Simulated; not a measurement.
Isolated molecules relaxed with PBE0-D4/def2-TZVP; ΔE leaves out vibrations. CCSD(T)/CBS adds triple-zeta CCSD(T) − MP2 to the extrapolated MP2 energy (def2 sets, frozen cores). This one scheme is used for every species. Functionals use def2-TZVPP. For Ga, Ge outer-core shells are correlated without core-valence functions, which leaves a few kJ/mol of doubt a bond. Scalar relativity is left out up to krypton. One conformer a species, not always the lowest. Close contacts that the SMILES don't draw, and that count in the energies: Ga···O 2.24 Å in `O[SiH]([GeH3])[CH2][GaH2]`.

Reaction (ligand exchange at the Si–C bond): `O[SiH]([GeH3])[CH2][GaH2]` + H₂S → `O[SiH](S)[GeH3]` + `[CH3][GaH2]`

`O[SiH]([GeH3])[CH2][GaH2]`:

Cartesian coordinates in Å:
```
O -0.835 1.313 0.185
Si -0.479 -0.093 -0.711
Ge 1.705 0.114 -1.644
C -0.663 -1.280 0.677
Ga -0.905 0.148 2.093
H -0.678 2.207 -0.123
H -1.483 -0.187 -1.809
H 1.869 1.462 -2.373
H 2.778 0.037 -0.544
H 1.970 -1.008 -2.662
H -1.537 -1.926 0.584
H 0.224 -1.888 0.858
H -2.349 0.445 2.629
H 0.381 0.657 2.841
```

H₂S:

Cartesian coordinates in Å:
```
S 0.432 0.428 -0.120
H 0.291 -0.510 0.829
H -0.723 0.082 -0.708
```

`O[SiH](S)[GeH3]`:

Cartesian coordinates in Å:
```
O -1.760 0.568 0.900
Si -0.585 -0.534 0.551
S 0.623 -0.837 2.273
Ge 0.743 0.199 -1.288
H -2.203 0.990 0.161
H -1.157 -1.883 0.295
H 1.200 0.376 2.219
H 1.642 1.369 -0.850
H -0.138 0.693 -2.454
H 1.635 -0.940 -1.806
```

`[CH3][GaH2]`:

```xyz
7

C     0.819   -0.368   -0.108
Ga   -0.951    0.458    0.110
H     0.737   -1.440    0.103
H     1.209   -0.257   -1.120
H     1.539    0.042    0.604
H    -1.497    0.789    1.549
H    -1.857    0.777   -1.137
```

```json
{"level": "ωB97M-V", "ΔE (eV)": "-0.21"}
{"level": "r2SCAN", "ΔE (eV)": "-0.26"}
```

(1) What does CCSD(T)/CBS give? (Estimate.)

Largest T1 diagnostic among the species: 0.013.

Results:

(1) The program gave: -0.20 eV. The listed levels differ from it by -0.01, -0.06 eV.

From PBE to PBE0 (25 % exact exchange), in def2-TZVPP and without D4, ΔE moves by +0.03 eV. In def2-TZVPP, CCSD(T) changes the Hartree–Fock value by +0.21 eV (the triples alone add +0.02 eV) and MP2 changes it by +0.18 eV. The D4 term adds +0.10 eV with B3LYP and +0.05 eV with PBE0; it sums over pairs of atoms, weighted by their polarisabilities, and B3LYP, whose exchange is more repulsive, gets the larger term.

B3LYP here is the variant with VWN-RPA as its local correlation; programs differ in this.

CCSD(T)/CBS has its own doubt, a few kJ/mol and more with outer-core shells, so smaller differences from it don't rank the levels.

Wall-clock times of runs on species here (3 to 14 atoms): PBE0-D4/def2-TZVPP single point (4 runs), 0.25 to 4.2 s each on 2 to 4 threads, plus one NVIDIA H100 GPU for one of the runs; wB97M-V/def2-TZVPP single point (4 runs), 0.7 to 13 s each on 2 to 4 threads, plus one NVIDIA H100 GPU for one of the runs; CCSD(T)/def2-TZVPP single point (4 runs), 0.3 s to 2.2 min each on 2 to 4 threads, plus one NVIDIA H100 GPU for one of the runs; PBE0-D4/def2-TZVP vibrational analysis (3 runs), 2.9 s to 2.7 min each on 2 threads, plus one NVIDIA H100 GPU for one of the runs. They ran on AMD EPYC 7R13 or Arm Neoverse V2 (where recorded). Some hosts and some GPUs were shared, so the times are rough. The program was a development build.
